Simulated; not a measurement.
The numbers below are computed, except where a source is named.
Question: The francium ion Fr4+, [Hg] 6p3. Code: a radial shooting solver on a logarithmic mesh with Libxc functionals. Model: non-relativistic Kohn-Sham, PBE, spin-polarised, spherical densities, point nucleus. Every spin shell is full or empty, so the densities are truly spherical. Functionals are evaluated on that one density, not self-consistently. Rank these orbital-free kinetic functionals by their error against the exact value of the orbitals, and give that value: Thomas-Fermi, von Weizsacker, TF + vW, TF + vW/9, TF + vW/5, LC94, APBEK, revAPBEK, Perdew 92, Pearson, LKT, PG1, Ernzerhof.

Answer: Exact: 22471.4 hartree. From best to worst, with 100 (|E| - |E exact|)/|E exact| (equal figures are ties): LC94 +0.04, APBEK +0.06, revAPBEK +0.19, Ernzerhof -0.45, Perdew 92 -0.65, TF + vW/9 -0.65, Pearson -0.80, TF + vW/5 +2.41, Thomas-Fermi -4.48, PG1 +12.03, LKT +15.44, TF + vW +29.94, von Weizsacker -65.58.

The run behind this needed 0.34 s of wall time on one thread (processor not recorded).
